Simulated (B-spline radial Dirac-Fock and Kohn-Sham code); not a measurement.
## Elastic scattering of 401 eV electrons by the Mt atom

Method: relativistic (Dirac) partial waves in the static field of the Dirac-Fock atom with Furness-McCarthy exchange, without polarisation or absorption potentials. Computed with a radial atomic solver.

| θ (°) | dσ/dΩ (Å²/sr) | Sherman function |
| --- | --- | --- |
| 5 | 22.3 | -0.002 |
| 10 | 8.47 | -0.010 |
| 15 | 1.85 | -0.044 |
| 20 | 0.399 | -0.093 |
| 25 | 0.540 | 0.039 |
| 30 | 0.738 | 0.092 |
| 35 | 0.644 | 0.135 |
| 40 | 0.366 | 0.206 |
| 45 | 0.110 | 0.394 |
| 50 | 0.00574 | 0.757 |
| 55 | 0.0557 | -0.508 |
| 60 | 0.175 | -0.266 |
| 65 | 0.263 | -0.186 |
| 70 | 0.267 | -0.147 |
| 75 | 0.194 | -0.122 |
| 80 | 0.0960 | -0.088 |
| 85 | 0.0260 | 0.092 |
| 90 | 0.00734 | 0.982 |
| 95 | 0.0277 | 0.242 |
| 100 | 0.0553 | 0.050 |
| 105 | 0.0636 | -0.037 |
| 110 | 0.0482 | -0.143 |
| 115 | 0.0259 | -0.381 |
| 120 | 0.0187 | -0.574 |
| 125 | 0.0369 | -0.265 |
| 130 | 0.0700 | -0.108 |
| 135 | 0.0940 | -0.050 |
| 140 | 0.0888 | -0.022 |
| 145 | 0.0540 | 0.001 |
| 150 | 0.0136 | 0.080 |
| 155 | 0.00391 | 0.288 |
| 160 | 0.0529 | 0.011 |
| 165 | 0.161 | -0.001 |
| 170 | 0.297 | -0.002 |
| 175 | 0.410 | -0.001 |

The total elastic cross section is 3.93 Å², the first transport cross section 1.06 Å² and the second, weighted with (3/2) sin²θ, 1.40 Å². The mean deflection is ⟨1 − cos θ⟩ = 0.269, and 8.8 % of the collisions scatter beyond 90°.

On this grid of angles the cross section has minima near 20°, 50°, 90°, 120°, 155°, from interference among the few low partial waves with large phase shifts.

Phase shifts modulo π (rad) for κ = −1 to −5: -1.094, -0.607, 0.030, 0.381, 0.442.
